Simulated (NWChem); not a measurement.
```tsv
	SMILES	formula	geometry optimised at
A	C=C[SiH2]O	C2H6OSi	PBE0/def2-SVP
B	CO[Si]C	C2H6OSi, singlet	PBE0/def2-SVP
C	C=C=COC	C4H6O	B3LYP/6-31G* (spherical d)
D	C=CCC=O	C4H6O	B3LYP/6-31G* (spherical d)
```

Q: Rank by dipole moment, lowest first, as NWChem gives it at B3LYP/def2-SVP. Flexible species stand in one conformer each, which need not be the lowest.

A: C (1.09 D), A (1.61 D), B (2.18 D), D (2.48 D)
